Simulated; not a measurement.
The same redistribution along the group B, Al, Ga, In.

Program: an electronic-structure code. Geometries: PBE0-D4/def2-TZVP. ΔE: electronic, gas phase. CBS: MP2 limit from def2 TZ/QZ plus the TZ coupled-cluster correction, frozen cores. DFT in def2-TZVPP. def2 core potentials past Kr. For Ga, In, Se, Ti outer-core shells are correlated without core-valence functions, which leaves a few kJ/mol of doubt a bond. Scalar relativity is left out up to krypton. One conformer a species, not always the lowest.

```tsv
reaction	CCSD(T)/CBS(def2) (kcal/mol)
`FB(F)[SeH]` + `C#[C][Ti]([OH])([F])[F]` → `[OH][Ti]([F])([F])[SeH]` + `C#CB(F)F`	-14.5
`[F][Al]([F])[SeH]` + `C#[C][Ti]([OH])([F])[F]` → `[OH][Ti]([F])([F])[SeH]` + `C#[C][Al]([F])[F]`	-4.1
`[F][Ga]([F])[SeH]` + `C#[C][Ti]([OH])([F])[F]` → `[OH][Ti]([F])([F])[SeH]` + `C#[C][Ga]([F])[F]`	?
`[F][In]([F])[SeH]` + `C#[C][Ti]([OH])([F])[F]` → `[OH][Ti]([F])([F])[SeH]` + `C#[C][In]([F])[F]`	3.2
```

(1) Fill in the missing values. (Estimate.)

Largest T1 diagnostic: 0.023, for `C#[C][Ti]([OH])([F])[F]`.

## Answers

(1) The calculation gave: `[F][Ga]([F])[SeH]` + `C#[C][Ti]([OH])([F])[F]` → `[OH][Ti]([F])([F])[SeH]` + `C#[C][Ga]([F])[F]`: -1.7 kcal/mol.

Wall-clock times of runs on species here (5 to 8 atoms): PBE0-D4/def2-TZVPP single point (10 runs), 0.9 to 6 s each; PBE0-D4/def2-TZVP vibrational analysis (9 runs), 31 s to 2.5 min each. They ran on 2 to 4 threads of various AMD EPYC and Arm Neoverse processors (where recorded). Some hosts were shared, and the program was a development build.
